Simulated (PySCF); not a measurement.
The same groups moved round the core (quinoline silyl). Gas-phase values, no solvent. Strings in code marks are SMILES.

The four lowest singlet excitations (Tamm–Dancoff). Calculation: PBE-D3(BJ)/def2-TZVP // PBE-D3(BJ)/def2-SVP (PySCF). Excitations are Tamm–Dancoff values on a coarser integration grid. The basis has no diffuse functions, so Rydberg states are missing or too high.

| state | energy (eV) | wavelength (nm) | oscillator strength |
|---|---|---|---|
| S1 | 3.52 | 353 | 0.001 |
| S2 | 4.11 | 301 | 0.021 |
| S3 | 4.12 | 301 | 0.020 |
| S4 | 4.18 | 297 | 0.000 |

**Question.** Say which member gives these states.
A) `[SiH3]c1cccc2cccnc12`
B) `[SiH3]c1ccc2ccccc2n1`
C) `[SiH3]c1ccc2cccnc2c1`

**Answer.** C, `[SiH3]c1ccc2cccnc2c1`
